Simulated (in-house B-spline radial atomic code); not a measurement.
Whole-atom quantities along the 38-electron series, configuration [Kr] 4d2. Computed with a B-spline radial code for spherical atoms: non-relativistic Hartree-Fock, average of the configuration, point nuclei.

This level leaves out relativity, spin-orbit splitting included, which matters for heavy ions.

```tsv
ion	Z	E/Z² (Eh)	Σ<r²> (bohr²)	n(0)/Z³ (bohr⁻³)	Lamb diamagnetic shielding (ppm)	repulsion over attraction
Ta35+	73	-2.6464	3.0647	0.71641	7626.48	0.10072
W36+	74	?	?	?	?	?
Re37+	75	-2.6623	2.8443	0.71718	7861.84	0.098365
Os38+	76	?	?	?	?	?
Ir39+	77	-2.6774	2.6471	0.71793	8097.18	0.096115
Pt40+	78	-2.6847	2.5563	0.71829	8214.84	0.095027
Au41+	79	-2.6919	2.4701	0.71864	8332.5	0.093962
Hg42+	80	-2.6989	2.3883	0.71898	8450.16	0.092919
Tl43+	81	-2.7057	2.3105	0.71932	8567.82	0.091898
Pb44+	82	-2.7124	2.2365	0.71965	8685.47	0.090899
Bi45+	83	-2.7189	2.1661	0.71997	8803.12	0.08992
Po46+	84	-2.7253	2.099	0.72028	8920.77	0.088961
At47+	85	?	?	?	?	?
Rn48+	86	-2.7377	1.9739	0.7209	9156.06	0.087101
Fr49+	87	-2.7438	1.9155	0.72119	9273.7	0.086199
Ra50+	88	-2.7496	1.8597	0.72148	9391.34	0.085315
Ac51+	89	-2.7554	1.8064	0.72177	9508.98	0.084448
Th52+	90	-2.7611	1.7553	0.72205	9626.61	0.083598
Pa53+	91	-2.7666	1.7064	0.72232	9744.25	0.082764
U54+	92	-2.772	1.6596	0.72259	9861.88	0.081947
Np55+	93	-2.7774	1.6146	0.72285	9979.51	0.081145
```

Task: Fill in the row of W36+.

Result: E/Z² (Eh): -2.6544; Σ<r²> (bohr²): 2.9514; n(0)/Z³ (bohr⁻³): 0.7168; Lamb diamagnetic shielding (ppm): 7744.16; repulsion over attraction: 0.099527.

Task: Fill in the row of Os38+.

Result: E/Z² (Eh): -2.6699; Σ<r²> (bohr²): 2.743; n(0)/Z³ (bohr⁻³): 0.71756; Lamb diamagnetic shielding (ppm): 7979.51; repulsion over attraction: 0.097228.

Task: Fill in the row of At47+.

Result: E/Z² (Eh): -2.7316; Σ<r²> (bohr²): 2.035; n(0)/Z³ (bohr⁻³): 0.72059; Lamb diamagnetic shielding (ppm): 9038.41; repulsion over attraction: 0.088022.

Task: With what power of Z does the column «Σ<r²> (bohr²)» change over this range?

Result: A fit of the logarithm of its size against log Z from Z = 73 to 93 has slope -2.64. Unscreened non-relativistic hydrogenic orbitals would give -2.

Run times: 21 timed runs behind this needed 0.04 to 0.1 s of wall time each (median 0.07 s), on one thread (processor not recorded).
